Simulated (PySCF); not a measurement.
From one molecule to another.

First species: C₆H₈F₄.
InChI=1S/C6H8F4/c1-5(4-7)2-3-6(8,9)10/h2H,3-4H2,1H3/b5-2-

Second species: C7H10O4.
Numbering: `[CH3:1][O:2][C:3](=[O:4])[C:5](=[O:6])[O:7][CH:8]1[CH2:9][CH2:10][CH2:11]1` (hydrogens: H12, H13, H14 on C1; H15 on C8; H16, H17 on C9; H18, H19 on C10; H20, H21 on C11)

Geometry (GFN2-xTB, Å), atoms numbered from 1 in this order:
```xyz
21
C7H10O4 angstrom
C      4.538    0.010   -0.034
O      3.230   -0.153   -0.573
C      2.200    0.083    0.221
O      2.255    0.416    1.374
C      0.881   -0.138   -0.551
O      0.831   -0.438   -1.713
O     -0.144    0.056    0.256
C     -1.465   -0.097   -0.260
C     -2.357   -1.031    0.570
C     -3.432    0.067    0.614
C     -2.404    1.072    0.071
H      4.968    0.932   -0.429
H      4.493    0.058    1.055
H      5.132   -0.842   -0.360
H     -1.406   -0.347   -1.322
H     -2.634   -1.971    0.099
H     -1.914   -1.228    1.543
H     -4.248   -0.116   -0.081
H     -3.841    0.291    1.595
H     -1.979    1.704    0.847
H     -2.714    1.687   -0.770
```

Levels: PBE0/pcSseg-1 for dipole moment, HOMO energy, LUMO energy and HOMO–LUMO gap; GFN2-xTB for rotational constant A and rotational constant C. Geometries: GFN2-xTB. Each species is one conformer at its optimised geometry, gas phase, non-relativistic unless stated. Electronic properties by PySCF.

Dipoles, sizes and rotational constants follow the conformer. The torsions of the flexible species, by atom-mapped SMILES:
- `[CH3:1]/[C:2](=[CH:3]/[CH2:4][C:5]([F:6])([F:7])[F:8])[CH2:9][F:10]`: C2–C3–C4–C5 -121°, C3–C4–C5–F6 -178°, C1–C2–C9–F10 129°
- `[CH3:1][O:2][C:3](=[O:4])[C:5](=[O:6])[O:7][CH:8]1[CH2:9][CH2:10][CH2:11]1`: C1–O2–C3–O4 -1°, O2–C3–C5–O6 -2°, C3–C5–O7–C8 180°, C5–O7–C8–C9 128°

(1) Which has the higher LUMO energy?

(2) Which has the higher rotational constant A?

(3) Which has the higher HOMO–LUMO gap?

(4) Which of the two has the higher HOMO energy, and by how much?

(5) Which of the two has the higher dipole moment, and by how much?

(6) Which has the higher rotational constant C?

## Answers

(1) The first: -0.31 eV against -1.51 eV, a difference of 1.20 eV.

(2) The second: 3.370 GHz against 2.142 GHz, a difference of 1.228 GHz.

(3) The first: 7.30 eV against 6.32 eV, a difference of 0.98 eV.

(4) The first: -7.61 eV against -7.83 eV, a difference of 0.22 eV.

(5) The first: 2.67 D against 0.36 D, a difference of 2.31 D.

(6) The first: 0.619 GHz against 0.465 GHz, a difference of 0.154 GHz.

On the first: The dipole equals about 8.9 × 10⁻³⁰ C·m (1 D = 3.33564 × 10⁻³⁰ C·m). A dipole of 2.67 D is allowed in C1, and pure rotational transitions are dipole-allowed.

On the second: The dipole equals about 1.2 × 10⁻³⁰ C·m (1 D = 3.33564 × 10⁻³⁰ C·m). GFN2-xTB frequencies show an imaginary mode (22i cm⁻¹), so this geometry is no minimum at that level.

Run times: of two timed runs behind this (PBE0/pcSseg-1 NMR shielding; inputs of 18 to 21 atoms), the shorter took 33 s of wall time and the longer 51 s, on one thread of Intel Xeon Platinum 8488C (where recorded). Some hosts were shared with other jobs, which can slow a run.
